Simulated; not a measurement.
Q: Neutral americium, 95 electrons, occupied as [Rn] 5f7 7s1 7p1 (not the ground configuration). Method: scalar-relativistic Kohn-Sham, PBEsol, spin-unpolarised, spherical densities, finite nucleus; Fermi nuclear charge, rms radius 5.9048 fm; computed with a radial shooting solver on a logarithmic mesh with Libxc functionals. Some entries of the table are withheld. Estimate them.

| orbital | occ. | eigenvalue (eV) | <r> (bohr) | <r^2> (bohr^2) |
|---|---|---|---|---|
| 1s | 2 | -125361.6 | 0.01302 | 0.0002391 |
| 2s | 2 | -23734.68 | 0.05461 | (1) |
| 2p | 6 | -19508.30 | 0.05132 | 0.003232 |
| 3s | 2 | -6055.231 | 0.1410 | (2) |
| 3p | 6 | -4890.492 | 0.1459 | 0.02472 |
| 3d | 10 | -3925.468 | 0.1329 | 0.02063 |
| 4s | 2 | -1571.599 | 0.3042 | 0.1044 |
| 4p | 6 | -1191.387 | 0.3289 | 0.1228 |
| 4d | 10 | -824.7578 | 0.3406 | 0.1334 |
| 4f | 14 | -442.3794 | 0.3338 | 0.1300 |
| 5s | 2 | -353.9586 | 0.6262 | (3) |
| 5p | 6 | (4) | 0.7065 | 0.5601 |
| 5d | 10 | -112.7264 | 0.8244 | 0.7719 |
| 6s | 2 | -52.3915 | 1.386 | 2.149 |
| 6p | 6 | -24.5486 | 1.740 | 3.418 |
| 7s | 1 | -4.8701 | 3.971 | 17.88 |
| 5f | 7 | -4.1645 | (5) | 2.337 |
| 7p | 1 | -1.6728 | 5.938 | 40.20 |

A: 
(1) 2s <r^2> (bohr^2): 0.003555
(2) 3s <r^2> (bohr^2): 0.02277
(3) 5s <r^2> (bohr^2): 0.4382
(4) 5p eigenvalue (eV): -234.2974
(5) 5f <r> (bohr): 1.352

Time and hardware: the calculation behind this needed 0.25 s of wall time on one thread (processor not recorded).
